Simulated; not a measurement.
Isolated molecules relaxed with PBE0-D4/def2-TZVP; ΔE leaves out vibrations. CBS: MP2 limit from def2 TZ/QZ plus the TZ coupled-cluster correction, frozen cores. This one scheme is used for every species. Functionals use def2-TZVPP. B3LYP here is the variant with VWN-RPA as its local correlation; programs differ in this. HSE06 is defined as in plane-wave codes. For Ge outer-core shells are correlated without core-valence functions, which leaves a few kJ/mol of doubt a bond. Scalar relativity is left out up to krypton. One conformer a species, not always the lowest.

`[CH3][Ge][O][SiH3]` + H–F → `[CH3][Ge][F]` + `O[SiH3]`  (ligand exchange at a Ge–O bond)

```json
{"level": "r2SCAN-D4", "ΔE (kcal/mol)": "-4.7", "difference from CCSD(T)/CBS": "-2.4"}
{"level": "PBE0-D4", "ΔE (kcal/mol)": "-3.7", "difference from CCSD(T)/CBS": "-1.4"}
{"level": "r2SCAN0-D4", "ΔE (kcal/mol)": "-4.0", "difference from CCSD(T)/CBS": "-1.7"}
{"level": "HSE06-D4", "ΔE (kcal/mol)": "-3.7", "difference from CCSD(T)/CBS": "-1.4"}
{"level": "CAM-B3LYP-D4", "ΔE (kcal/mol)": "-5.0", "difference from CCSD(T)/CBS": "-2.7"}
{"level": "B2PLYP", "ΔE (kcal/mol)": "-4.5", "difference from CCSD(T)/CBS": "-2.2"}
{"level": "PBE", "ΔE (kcal/mol)": "-5.8", "difference from CCSD(T)/CBS": "-3.5"}
{"level": "BLYP", "ΔE (kcal/mol)": "-7.2", "difference from CCSD(T)/CBS": "-4.9"}
{"level": "PBE0", "ΔE (kcal/mol)": "-5.0", "difference from CCSD(T)/CBS": "-2.7"}
{"level": "B3LYP", "ΔE (kcal/mol)": "-6.4", "difference from CCSD(T)/CBS": "-4.1"}
{"level": "r2SCANh", "ΔE (kcal/mol)": "-4.8", "difference from CCSD(T)/CBS": "-2.5"}
{"level": "HSE06", "ΔE (kcal/mol)": "-4.9", "difference from CCSD(T)/CBS": "-2.6"}
{"level": "CCSD(T)/def2-SVP", "ΔE (kcal/mol)": "-2.8", "difference from CCSD(T)/CBS": "-0.5"}
{"level": "HF/def2-TZVPP", "ΔE (kcal/mol)": "-5.8", "difference from CCSD(T)/CBS": "-3.5"}
{"level": "MP2/def2-TZVPP", "ΔE (kcal/mol)": "-1.2", "difference from CCSD(T)/CBS": "1.1"}
{"level": "HF/CBS(def2)", "ΔE (kcal/mol)": "-6.1", "difference from CCSD(T)/CBS": "-3.8"}
{"level": "CCSD(T)/CBS", "ΔE (kcal/mol)": "-2.3", "difference from CCSD(T)/CBS": "0"}
```

What do rigid-rotor, harmonic-oscillator terms from PBE0-D4/def2-TZVP frequencies (298.15 K, 1 bar) make of the CCSD(T)/CBS value? (Best estimate.)

The program gave: ΔZPE = +0.8 kcal/mol, ΔH = -2.2 kcal/mol, ΔS = 17 J/(mol·K), ΔG = -3.4 kcal/mol.

Largest T1 diagnostic among the species: 0.013.

Leaving LDA and LC-ωPBE aside and taking each functional with its dispersion term where it has one, the values, not all of them listed here, spread over 2.5 kcal/mol, from B97M-V to PBE-QIDH. LDA lies +1.7 kcal/mol from PBE without D4. In def2-TZVPP, CCSD(T) changes the Hartree–Fock value by +3.8 kcal/mol (the triples alone add +0.6 kcal/mol) and MP2 changes it by +4.7 kcal/mol. From BLYP to BHLYP (50 % exact exchange), in def2-TZVPP and without D4, ΔE moves by +1.4 kcal/mol.

CCSD(T)/CBS has its own doubt, a few kJ/mol and more with outer-core shells, so smaller differences from it don't rank the levels.

Wall-clock times of runs on species here (2 to 10 atoms): CCSD(T)/def2-SVP single point (4 runs), 0.15 to 15 s each on 2 threads; CAM-B3LYP-D4/def2-TZVPP single point (4 runs), 0.2 to 11 s each on 2 threads; B3LYP-D4/def2-TZVPP single point (4 runs), 0.25 to 10 s each on 2 threads; B97M-V/def2-TZVPP single point (4 runs), 0.45 to 12 s each on 2 threads; CCSD(T)/def2-TZVPP single point (4 runs), 0.25 to 19 s each on 2 threads, plus one NVIDIA H100 GPU for one of the runs; PBE0-D4/def2-TZVP vibrational analysis (4 runs), 1.2 s to 7.9 min each on 2 threads. The processor wasn't recorded. Some GPUs were shared, so the times are rough. The program was a development build.
